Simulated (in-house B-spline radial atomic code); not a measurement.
# Ionising U IX (U8+) with different functionals

Computed with a radial B-spline atomic code at the basis-set limit: four-component Dirac-Coulomb Hamiltonian, Fermi nucleus of rms radius 5.8571 fm, spin-restricted, spherical fractional occupations for the functionals, and exact exchange of hybrids averaged over the configuration. The ionisation energy is the difference of two self-consistent energies, [Xe] 4f14 5d10 6s2 6p4 → [Xe] 4f14 5d10 6s2 6p3, without Breit or QED terms; ε is the level of the shell that loses the electron (mean over j). The electron is taken from both j subshells in proportion to 2j + 1, so the result is a j average, not the step between ground levels.

```csv
method,rung,ΔSCF (eV),-ε(6p) (eV)
BHandHLYP,global hybrid,121.27,117.90
B3LYP,global hybrid,?,?
CAM-B3LYP,range-separated hybrid,121.47,117.73
wB97X,range-separated hybrid,?,?
```

Problem. What does wB97X give?

Solution. ΔSCF 121.15 eV, and -ε(6p) = 118.57 eV.

Problem. What does B3LYP give?

Solution. ΔSCF 121.47 eV, and -ε(6p) = 115.85 eV.

Problem. Among the functionals, which spreads more, the ΔSCF values or the orbital energies?

Solution. The orbital energies: ΔSCF values span about 0.32 eV and the orbital energies 2.73 eV; here energy differences depend much less on the functional than eigenvalues do.

Problem. How do they compare with the NIST value?

Solution. NIST lists 116 eV ± 2.2 (tabulated theory, ground level to ground level). Errors run from +5.15 to +5.47 eV. The correlated functionals all miss on the same side by more than they spread, so the cause is common to them (Breit-QED terms, spin polarisation, the choice among j levels, multiplet and fine-structure energies, or a listed next ion that isn't the cheapest removal here) and closeness doesn't rank the functionals.

Run times: 4 timed runs behind this needed 2.7 to 7.3 s of wall time each, on one thread (processor not recorded).
